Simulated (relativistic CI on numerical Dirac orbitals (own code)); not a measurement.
# Slater and spin-orbit integrals, Bk³³⁺

Computed by Dirac-Coulomb-Breit CI, KLI orbitals optimised for each configuration, model QED (radiative potential, 1s self-energy scaled to tabulated hydrogen-like ionisation energies), unscaled Slater integrals (own radial code, finite nucleus).

Slater integrals F^k, G^k are unscaled and averaged over j, outside the closed core [Kr] 4d10; ζ comes from projecting the Hamiltonian with its Breit term on Σ l·s of the shell.

- 4f¹⁴5s²5p²: F^2(5p,5p) = 173190, ζ(5p) = 543130 cm⁻¹; <r>(5p) = 0.6037, <r^2>(5p) = 0.4081 (bohr units).
- 4f¹⁴5s5p³: F^2(5p,5p) = 173220, G^1(5s,5p) = 221170, ζ(5p) = 541520 cm⁻¹; <r>(5s) = 0.5583, <r^2>(5s) = 0.3475, <r>(5p) = 0.6035, <r^2>(5p) = 0.4078 (bohr units).
- 4f¹⁴5s²5p5d: ζ(5p) = 544130, F^2(5p,5d) = 164100, G^1(5p,5d) = 204010, G^3(5p,5d) = 130620, ζ(5d) = 58763 cm⁻¹; <r>(5p) = 0.6037, <r^2>(5p) = 0.4081, <r>(5d) = 0.6508, <r^2>(5d) = 0.4762 (bohr units).

Averages of the first 10 configurations, taken without configuration mixing, which lowers the lowest level and can move excited configurations by several eV; other configurations of the list can lie among them:

```tsv
Configuration	Parity	States	Average energy above the lowest level (eV)
4f¹⁴5s²5p²	even	15	134.5
4f¹⁴5s5p³	odd	40	280.7
4f¹⁴5s²5p5d	odd	60	303.5
4f¹⁴5p⁴	even	15	434.6
4f¹⁴5s²5d²	even	45	474.7
4f¹⁴5s5p²5d	even	300	446.5
4f¹⁴5s²5p5f	even	84	462.8
4f¹⁴5s²5p5g	odd	108	601.9
4f¹⁴5p²5d²	even	675	762.2
4f¹⁴5s5p²5f	odd	420	606.3
```

The calculation behind this needed 1.4 s (wall time) on one thread (processor not recorded).
